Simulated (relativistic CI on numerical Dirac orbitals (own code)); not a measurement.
Radial Dirac CI calculation of Cl.

Command:

```sh
python run_levels.py task.json out
```

Input:

```
atom Cl  Z=17  charge=0  electrons=17
nucleus A=35  rms_radius_fm=3.3654
hamiltonian dirac-coulomb  breit=on  qed=on  c_scale=0.4
orbitals kli  potential=per-configuration
slater_scale 1
correlation none
mixing on
grid step=0.0125 r_max=102.8
scf mixing=0.4 start=green max_iterations=82 tolerance=2e-08 node_fill=0.05
configurations
  [Ne] 3s2 3p5
  [Ne] 3s2 3p4 3d
  [Ne] 3s 3p6
end
```

Output:

```
SCF 1: [Ne] 3s2 3p5
 iter      energy (Ha)   residual   last orbital (Ha)
    1      -468.314103   5.33e-01     -0.46353
    2      -468.836759   2.29e-01     -0.43535
    3      -468.950846   4.39e-02     -0.46096
    4      -468.957576   6.06e-03     -0.48387
    5      -468.957845   8.91e-04     -0.48541
    6      -468.957823   1.81e-04     -0.48450
    7      -468.957830   6.17e-05     -0.48463
    8      -468.957833   9.13e-07     -0.48469
    9      -468.957833   1.11e-07     -0.48469
   10      -468.957833   1.85e-08     -0.48469
SCF 2: [Ne] 3s2 3p4 3d
 iter      energy (Ha)   residual   last orbital (Ha)
    1      -467.969645   4.92e-01     -0.05883
    2      -468.425939   2.28e-01     -0.05957
    3      -468.549937   1.62e-02     -0.05994
    4      -468.552573   7.30e-03     -0.05834
    5      -468.553381   1.38e-03     -0.05761
    6      -468.553389   5.65e-04     -0.05742
    7      -468.553412   2.32e-04     -0.05736
    8      -468.553409   1.31e-04     -0.05735
    9      -468.553406   9.88e-06     -0.05735
   10      -468.553406   1.75e-06     -0.05735
   11      -468.553406   2.89e-08     -0.05735
   12      -468.553406   2.25e-09     -0.05735
SCF 3: [Ne] 3s 3p6
 iter      energy (Ha)   residual   last orbital (Ha)
    1      -467.728678   5.28e-01     -0.46353
    2      -468.231251   2.27e-01     -0.43706
    3      -468.343367   4.54e-02     -0.46326
    4      -468.349955   6.66e-03     -0.48248
    5      -468.350257   8.79e-04     -0.48328
    6      -468.350241   2.74e-04     -0.48234
    7      -468.350253   9.81e-06     -0.48258
    8      -468.350254   2.37e-06     -0.48259
    9      -468.350254   9.19e-08     -0.48259
   10      -468.350254   5.50e-08     -0.48259
   11      -468.350254   6.39e-11     -0.48259
orbital energies (Ha): 1s -103.3159  2s -9.9068  2p1/2 -7.5806  2p3/2 -7.1748  3s -0.9712  3p1/2 -0.5130  3p3/2 -0.4847
configuration averages (Ha): Dirac-Coulomb, Breit, QED
  3s2 3p5                       -468.957833    0.691890    0.104698
  3s2 3p4 3d                    -468.553406    0.691328    0.104760
  3s 3p6                        -468.350254    0.691489    0.104273
levels: no., configuration, term, J, E (cm-1), weight
   1 3s2 3p5                2P*  3/2              0.0  1.00
   2 3s2 3p5                2P*  1/2           5793.5  1.00
   3 3s2 3p4 3d             4D   7/2          79738.4  0.73
   4 3s2 3p4 3d             4D   5/2          79903.3  0.69
   5 3s2 3p4 3d             4D   3/2          80223.0  0.56
   6 3s2 3p4 3d             4F   9/2          80446.9  0.96
   7 3s2 3p4 3d             4P   1/2          80615.7  0.47
   8 3s2 3p4 3d             2F   7/2          81000.0  0.70
   9 3s2 3p4 3d             2P   1/2          81528.1  0.45
  10 3s2 3p4 3d             4P   3/2          82225.1  0.34
  11 3s2 3p4 3d             2D   5/2          82256.2  0.41
  12 3s2 3p4 3d             4F   7/2          85281.5  0.52
  13 3s2 3p4 3d             4D   1/2          85318.4  0.53
  14 3s2 3p4 3d             4D   3/2          85737.2  0.40
lowest total energy -468.170045 Ha
end: converged
```

Against the reference input this run has: speed of light × 0.4. The reference run ends at -460.753916 Ha with Breit and QED terms. The iteration limit was 82 against 150. With a changed speed of light or nuclear radius the levels are not those of the real ion, and the QED model is not rescaled. This setting is bad on purpose; its numbers may not be properties of the ion.

With so few configurations and no correlation, terms lie too far apart (by 10 to 50 % or more near neutrality), their order can be wrong, and levels of other configurations are missing.
